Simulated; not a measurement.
Molecule: bromogermane, sum formula GeH3Br, charge 0, multiplicity 1. SMILES: [GeH3][Br]

Atoms: Ge1, Br2, H3, H4, H5. Bonds: Ge1-Br2, Ge1-H3, Ge1-H4, Ge1-H5.

Optimised bond lengths (Å) and angles (degrees) at several levels: PBE/def2-TZVP with the program; PBE0/def2-TZVP with the program; MP2/def2-TZVP with the program.

```json
[
 {"coordinate": "Ge1-Br2", "PBE/def2-TZVP": "2.330", "PBE0/def2-TZVP": "2.310", "MP2/def2-TZVP": "(withheld)"},
 {"coordinate": "Ge1-H3", "PBE/def2-TZVP": "1.543", "PBE0/def2-TZVP": "1.532", "MP2/def2-TZVP": "(withheld)"},
 {"coordinate": "Br2-Ge1-H3", "PBE/def2-TZVP": "107.2", "PBE0/def2-TZVP": "107.2", "MP2/def2-TZVP": "(withheld)"},
 {"coordinate": "H3-Ge1-H4", "PBE/def2-TZVP": "111.6", "PBE0/def2-TZVP": "111.6", "MP2/def2-TZVP": "111.6"}
]
```

**Question.** What belongs in the gaps?

**Answer.** 
- Ge1-Br2, MP2/def2-TZVP: 2.317
- Ge1-H3, MP2/def2-TZVP: 1.533
- Br2-Ge1-H3, MP2/def2-TZVP: 107.3
